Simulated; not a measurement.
Calculated with an electronic-structure code (gas phase, PBE0-D4/def2-TZVP geometries, no zero-point term in ΔE). CCSD(T)/CBS is the MP2 limit (def2-TZVPP, def2-QZVPP) plus CCSD(T) − MP2 in def2-TZVPP, frozen cores. This one scheme is used for every species. Each species was taken in one conformer, which may not be the lowest.

`C=C=C(N)[SiH3]` + `NBO` → `NBO[SiH3]` + `C=C=CN`  (ligand exchange at the Si–C bond)

```csv
species,HF/def2-QZVPP energy (Eh)
`C=C=C(N)[SiH3]`,-461.08565
`NBO`,-156.50142
`NBO[SiH3]`,-446.66056
`C=C=CN`,-170.96749
```

Question: Work out ΔE.

Answer: ΔE = (-446.66056) + (-170.96749) − (-461.08565) − (-156.50142) = -0.04098 Eh = -107.6 kJ/mol. CCSD(T)/CBS gives -82.5 kJ/mol.

Question: What do rigid-rotor, harmonic-oscillator terms from PBE0-D4/def2-TZVP frequencies (298.15 K, 1 bar) make of the CCSD(T)/CBS value? (Best estimate.)

Answer: the program gave: ΔZPE = +0.8 kJ/mol, ΔH = -81.5 kJ/mol, ΔS = 10 J/(mol·K), ΔG = -84.3 kJ/mol.

Largest T1 diagnostic among the species: 0.013.

The D4 term adds +5.0 kJ/mol with B3LYP and +2.7 kJ/mol with PBE0; it sums over pairs of atoms, weighted by their polarisabilities, and B3LYP, whose exchange is more repulsive, gets the larger term. Leaving LDA and LC-ωPBE aside and taking each functional with its dispersion term where it has one, the values, not all of them listed here, spread over 25.8 kJ/mol, from BHLYP-D4 to revPBE-D4. From PBE to PBE0 (25 % exact exchange), in def2-TZVPP and without D4, ΔE moves by −5.3 kJ/mol.

B3LYP here is the variant with VWN-RPA as its local correlation; programs differ in this.

Wall-clock times of runs on species here (7 to 12 atoms): LC-wPBE/def2-TZVPP single point (3 runs), 1 to 2.3 s each; PBE0-D4/def2-TZVPP single point (4 runs), 1.1 to 2.5 s each; MP2/def2-QZVPP single point (3 runs), 8 to 19 s each; PBE0-D4/def2-TZVP vibrational analysis (4 runs), 60 to 98 s each. They ran on 2 to 4 threads of various AMD EPYC and Arm Neoverse processors (where recorded). Some hosts were shared, and the program was a development build.
